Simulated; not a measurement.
Reactions of `[F][Zr]([F])([F])[F]`.

Gas-phase electronic energies from the program, PBE0-D4/def2-TZVP geometries. CCSD(T)/CBS is the MP2 limit (def2-TZVPP, def2-QZVPP) plus CCSD(T) − MP2 in def2-TZVPP, frozen cores. This one scheme is used for every species. Functionals use def2-TZVPP. Elements past krypton have def2 core potentials. For Br, I, Se, Zr outer-core shells are correlated without core-valence functions, which leaves a few kJ/mol of doubt a bond. Scalar relativity is left out up to krypton. Each species was taken in one conformer, which may not be the lowest.

```csv
reaction,ωB97X-V (kJ/mol),CCSD(T)/CBS(def2) (kJ/mol)
`[F][Zr]([F])([F])[F]` + HI → `[F][Zr]([F])([F])[I]` + H–F,42,24
`[F][Zr]([F])([F])[F]` + tert-butylamine → `CC(C)(C)[NH][Zr]([F])([F])[F]` + H–F,111,93
`[F][Zr]([F])([F])[F]` + HCl → `[F][Zr]([F])([F])[Cl]` + H–F,25,14
`[F][Zr]([F])([F])[F]` + dimethylamine → `C[N](C)[Zr]([F])([F])[F]` + H–F,116,98
`[F][Zr]([F])([F])[F]` + `N=C=O` → `O=C=[N][Zr]([F])([F])[F]` + H–F,54,40
`[F][Zr]([F])([F])[F]` + H₂Se → `[F][Zr]([F])([F])[SeH]` + H–F,94,75
`[F][Zr]([F])([F])[F]` + HBr → `[F][Zr]([F])([F])[Br]` + H–F,27,12
`[F][Zr]([F])([F])[F]` + NH₃ → `[NH2][Zr]([F])([F])[F]` + H–F,122,110
`[F][Zr]([F])([F])[F]` + `CC(C)N` → `CC(C)[NH][Zr]([F])([F])[F]` + H–F,113,95
```

Largest T1 diagnostic: 0.018, for `O=C=[N][Zr]([F])([F])[F]`.

Wall-clock times of runs on species here: PBE0-D4/def2-TZVP vibrational analysis (18 runs), 1.2 s to 5.1 min each. They ran on 2 to 4 threads of various AMD EPYC and Arm Neoverse processors (where recorded), plus one NVIDIA H100 GPU for one of the runs. Some shared hosts and GPUs; development build.
